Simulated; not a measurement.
Task: The mean radii <r> (bohr) of the occupied orbitals of an atom or ion are listed with their occupations. Method: non-relativistic Kohn-Sham, LDA (Slater exchange, Perdew-Wang correlation), spin-unpolarised, spherical densities, point nucleus; computed with a radial shooting solver on a logarithmic mesh with Libxc functionals.

orbital  occ.      <r>
1s          2  0.01681
2s          2  0.07031
2p          6  0.05930
3s          2   0.1723
3p          6   0.1632
3d         10   0.1412
4s          2   0.3326
4p          5   0.3272

Name the element and its charge.

Result: Z = 90, thorium, charge +55: Th55+ in [Ar] 3d10 4s2 4p5. The 1s radius gives Z: for a bare nucleus <r> = 1.5/Z, 0.01667 bohr for Z = 90, and screening makes it slightly larger (0.01681 here). The occupations add up to 35, and the charge is Z minus that.

Time and hardware: the run behind this needed 0.07 s of wall time on one thread (processor not recorded).
